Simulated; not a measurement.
A set of 12 reactions (redistribution), with CCSD(T)/CBS values in kJ/mol:

```
                                                                                               reaction      ΔE
                            `O[SiH2][SiH](F)S` + `OC[CH2][SnH3]` → `OC[SiH](F)S` + `O[SiH2][CH2][SnH3]`   -55.0
               `[CH3][GeH]([CH3])[C]#N` + `BN([SiH3])[SiH3]` → `[CH3][GeH2][C]#N` + `BN([SiH3])[SiH2]C`   -11.1
                                        `BN[SiH](C)Cl` + `CB(O)[SiH3]` → `BN[SiH](C)C` + `OB([SiH3])Cl`    15.1
                          `C[Si](C)(F)[SeH]` + `N#[C][SnH2][Cl]` → `C[Si](C)(F)C#N` + `[Cl][SnH2][SeH]`   -45.0
`[CH3][In]([OH])[OH]` + `[OH][Zr]([F])([Cl])[SeH]` → `[CH3][In]([OH])[Cl]` + `[OH][Zr]([OH])([F])[SeH]`   -54.1
                                      `B[SiH2]C(O)F` + `C=C(C)[SiH3]` → `BC(=C)C` + `OC(F)[SiH2][SiH3]`   -45.6
                    `[AlH2][BH][Al]([Cl])[Br]` + `[F][GeH3]` → `[AlH2][BH][GeH3]` + `[F][Al]([Cl])[Br]`  -125.7
        `C[B]([GeH3])[AlH][F]` + `F[CH]([AlH2])[SiH3]` → `[F][AlH][CH](F)[SiH3]` + `C[B]([AlH2])[GeH3]`    -1.5
                                    `[CH3][In]([OH])[OH]` + `BCB(C)F` → `[OH][In]([OH])[F]` + `BCB(C)C`    91.0
      `F[SiH2]OC[SiH3]` + `[NH2][Ti]([OH])([Cl])[Cl]` → `[SiH3]CO[SiH2]Cl` + `[NH2][Ti]([OH])([F])[Cl]`    35.5
                     `C[CH2][In]([Cl])[Cl]` + `C[Si](C)(O)P` → `C[CH2][In]([OH])[Cl]` + `C[Si](C)(P)Cl`    75.3
                                      `BN[SiH2]O` + `CC(=O)O[SiH2]Cl` → `BOC(C)=O` + `O[SiH2]N[SiH2]Cl`    45.4
```

Isolated molecules relaxed with PBE0-D4/def2-TZVP; ΔE leaves out vibrations. CBS: MP2 limit from def2 TZ/QZ plus the TZ coupled-cluster correction, frozen cores. DFT in def2-TZVPP. def2 core potentials past Kr. For Br, Ge, In, Se, Sn, Ti, Zr outer-core shells are correlated without core-valence functions, which leaves a few kJ/mol of doubt a bond. Scalar relativity is left out up to krypton. One conformer a species, not always the lowest.

Give the mean, mean absolute and largest difference (level minus CCSD(T)/CBS, kJ/mol) for: PBE-D4, ωB97M-V, PBE, PBE0, HF/def2-TZVPP, MP2/def2-TZVPP, SCS-MP2/def2-TZVPP, CCSD/def2-TZVPP, CCSD(T)/def2-TZVPP, HF/def2-QZVPP, MP2/def2-QZVPP, SCS-MP2/def2-QZVPP, HF/CBS(def2), MP2/CBS(def2). (Estimate.)

The program gave:
```csv
level,mean,mean absolute,largest
PBE-D4,-1.2,6.3,-17.1
ωB97M-V,-0.7,4.0,-11.6
PBE,-0.7,6.4,-17.1
PBE0,0.1,5.1,-12.4
HF/def2-TZVPP,2.6,8.2,29.2
MP2/def2-TZVPP,1.3,2.7,6.9
SCS-MP2/def2-TZVPP,1.8,2.8,6.5
CCSD/def2-TZVPP,1.5,3.6,8.3
CCSD(T)/def2-TZVPP,1.6,2.7,6.4
HF/def2-QZVPP,2.4,7.9,28.8
MP2/def2-QZVPP,0.4,2.2,-6.2
SCS-MP2/def2-QZVPP,0.9,1.5,4.1
HF/CBS(def2),2.4,7.9,28.8
MP2/CBS(def2),-0.3,2.3,6.5
```

The largest T1 diagnostic in the set is 0.024, for `[NH2][Ti]([OH])([Cl])[Cl]` (customary mark 0.02).

CCSD(T)/CBS is a level of theory with its own doubt, and the functionals carry their triple-zeta basis error, so these figures describe this set and don't rank the functionals.

Wall times of runs on species here (4 to 15 atoms): PBE-D4/def2-TZVPP single point (47 runs), 0.85 to 8 s each on 2 to 4 threads, plus one NVIDIA H100 GPU for 2 of the runs; PBE0-D4/def2-TZVPP single point (47 runs), 1 to 12 s each on 2 to 4 threads, plus one NVIDIA H100 GPU for 2 of the runs; wB97M-V/def2-TZVPP single point (47 runs), 3.2 to 33 s each on 2 to 4 threads, plus one NVIDIA H100 GPU for 2 of the runs; MP2/def2-QZVPP single point (47 runs), 3.6 to 63 s each on 2 to 4 threads, plus one NVIDIA H100 GPU for 4 of the runs; PBE0-D4/def2-TZVP vibrational analysis (33 runs), 36 s to 4.5 min each on 2 to 4 threads, plus one NVIDIA H100 GPU for 3 of the runs; CCSD(T)/def2-TZVPP single point (47 runs), 5.5 s to 15 min each on 2 to 4 threads, plus one NVIDIA H100 GPU for 4 of the runs. They ran on various AMD EPYC, Arm Neoverse and Intel Xeon processors (where recorded). Some hosts and some GPUs were shared, so the times are rough. The program was a development build.
